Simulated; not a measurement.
The numbers below are computed, except where a source is named.
Cl4+, 13 electrons, occupied as [Ne] 3s2 3p1.

Code: a radial shooting solver on a logarithmic mesh with Libxc functionals. Model: Dirac Kohn-Sham, PBE, spin-unpolarised, spherical densities, finite nucleus; open shells fill j = l - 1/2 first; Fermi nuclear charge, rms radius 3.3654 fm.

Energy parts (Ry):
part                       energy
total                  -913.33316
kinetic                 918.39112
electron-nucleus      -2119.15656
Hartree                 340.07632
exchange-correlation    -52.64404

Orbitals (lengths in bohr, moments of r in powers of bohr):
| orbital | occ. | eigenvalue (Ry) | <r^4> | small-component weight |
|---|---|---|---|---|
| 1s1/2 | 2 | -207.0814 | 0.0003200 | 3.66e-03 |
| 2s1/2 | 2 | -23.25264 | 0.09711 | 5.77e-04 |
| 2p1/2 | 2 | -18.87012 | 0.08676 | 5.56e-04 |
| 2p3/2 | 4 | -18.74412 | 0.08848 | 5.52e-04 |
| 3s1/2 | 2 | -5.42105 | 6.677 | 1.20e-04 |
| 3p1/2 | 1 | -4.38395 | 9.219 | 1.05e-04 |
| 3p3/2 | 0 | -4.36872 | 9.329 | 1.05e-04 |

The highest occupied level is 3p1/2 at -59.647 eV. For comparison, the ionisation energy in NIST's Atomic Spectra Database is 67.7 eV (semi-empirical). In exact Kohn-Sham theory the highest level is minus the ionisation energy, but local and semilocal functionals leave it too shallow, through self-interaction and a potential that decays too fast; potentials with the right tail come closer. The density falls to 0.001 e/bohr^3 at r = 2.82 bohr. Summed over all electrons, <r^2> = 8.283 bohr^2, which gives a Langevin (diamagnetic) susceptibility term of -6.56 x 10^-6 cm^3/mol.

Beside tabulated values, note that spin-unpolarised runs miss the spin-polarisation part of the exchange energy of open shells.

The calculation behind this needed 0.05 s of wall time on one thread (processor not recorded).
